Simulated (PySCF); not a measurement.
Level of theory: PySCF with r2SCAN-D4/def2-TZVP. All species are isolated molecules in the gas phase. One relaxed conformer stands for a flexible species; it need not be the lowest. Excitations are Tamm–Dancoff values on a coarser integration grid. The basis has no diffuse functions, so Rydberg states are missing or too high.

Reference species (SMILES): `O/C=C/S` (H–O–C–C torsion -180°, C–C–S–H torsion 0°) (neutral, multiplicity 1).

- HOMO = -4.88 eV
- T1 excitation (TDA) = 3.56 eV
- S1–T1 gap (TDA) = 1.28 eV
- S1 excitation (TDA) = 4.84 eV

After one change: the HOMO falls by 0.71 eV; the T1 excitation (TDA) goes up by 0.26 eV; the S1–T1 gap (TDA) falls by 0.69 eV; the S1 excitation (TDA) falls by 0.43 eV.

Name the change that produced these shifts. The new species is one of these.
(A) `CC(=O)S` (O–C–S–H torsion 0°)
(B) `CC(O)=S` (S–C–O–H torsion 0°)
(C) `C1OCS1`
(D) `O/C=C\S` (H–O–C–C torsion 0°, C–C–S–H torsion -99°)

C, `C1OCS1`
